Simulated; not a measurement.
Cf3+, configuration [Rn] 5f9 (the NIST ground configuration). All-electron calculation, Dirac Kohn-Sham, LDA (Slater exchange, Perdew-Wang correlation), spin-unpolarised, spherical densities, point nucleus; open shells fill j = l - 1/2 first. Program: a radial shooting solver on a logarithmic mesh with Libxc functionals.

Unscreened Slater integrals over Kohn-Sham orbitals (hartree). Large and small components are both included.

\begin{tabular}{lr}
integral & value \\ \hline
F0(5f7/2,5f7/2) & 0.79480 \\
F2(5f7/2,5f7/2) & 0.39240 \\
F4(5f7/2,5f7/2) & 0.25541 \\
F6(5f7/2,5f7/2) & 0.18724 \\
F0(5f7/2,5f5/2) & 0.80580 \\
F2(5f7/2,5f5/2) & 0.39810 \\
F4(5f7/2,5f5/2) & 0.25929 \\
G2(5f7/2,5f5/2) & 0.39750 \\
G4(5f7/2,5f5/2) & 0.25897 \\
G6(5f7/2,5f5/2) & 0.18993 \\
F0(5f7/2,6p3/2) & 0.61462 \\
F2(5f7/2,6p3/2) & 0.26516 \\
G2(5f7/2,6p3/2) & 0.16782 \\
G4(5f7/2,6p3/2) & 0.12466 \\
F0(5f7/2,6p1/2) & 0.68654 \\
G4(5f7/2,6p1/2) & 0.17189 \\
F0(5f5/2,5f5/2) & 0.81726 \\
F2(5f5/2,5f5/2) & 0.40437 \\
F4(5f5/2,5f5/2) & 0.26363 \\
F0(5f5/2,6p3/2) & 0.61909 \\
F2(5f5/2,6p3/2) & 0.26248 \\
G2(5f5/2,6p3/2) & 0.16038 \\
G4(5f5/2,6p3/2) & 0.12001 \\
F0(5f5/2,6p1/2) & 0.69291 \\
G2(5f5/2,6p1/2) & 0.23108 \\
F0(6p3/2,6p3/2) & 0.53941 \\
F2(6p3/2,6p3/2) & 0.29569 \\
F0(6p3/2,6p1/2) & 0.57764 \\
G2(6p3/2,6p1/2) & 0.29157 \\
F0(6p1/2,6p1/2) & 0.62996 \\
\end{tabular}

Timing: the run behind this took 0.17 s (wall time) on one thread (processor not recorded).
